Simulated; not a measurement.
Consider the substitution at a C–Se bond: `C[Se][AlH2]` + `F[SiH2]N[SiH2]Cl` → `CN([SiH2]F)[SiH2]Cl` + `[AlH2][SeH]`.

Gas-phase electronic energies from the program, PBE0-D4/def2-TZVP geometries. CBS: MP2 limit from def2 TZ/QZ plus the TZ coupled-cluster correction, frozen cores. For Se outer-core shells are correlated without core-valence functions, which leaves a few kJ/mol of doubt a bond. Scalar relativity is left out up to krypton. Each species was taken in one conformer, which may not be the lowest.

```csv
level,ΔE (eV)
CCSD/def2-TZVPP,0.28
MP2/CBS(def2),0.33
```

Q: What does CCSD(T)/CBS give? (An estimate is asked.)

A: Computed: +0.30 eV. The listed levels differ from it by -0.02, 0.03 eV.

Largest T1 diagnostic among the species: 0.011.

The D4 term adds −0.05 eV with B3LYP and −0.03 eV with PBE0; it sums over pairs of atoms, weighted by their polarisabilities, and B3LYP, whose exchange is more repulsive, gets the larger term.

B3LYP here is the variant with VWN-RPA as its local correlation; programs differ in this.

CCSD(T)/CBS has its own doubt, a few kJ/mol and more with outer-core shells, so smaller differences from it don't rank the levels.

Wall-clock times of runs on species here: PBE0-D4/def2-TZVP vibrational analysis (3 runs), 34 s to 1.9 min each. They ran on 2 to 4 threads (processor not recorded). Development build of the program.
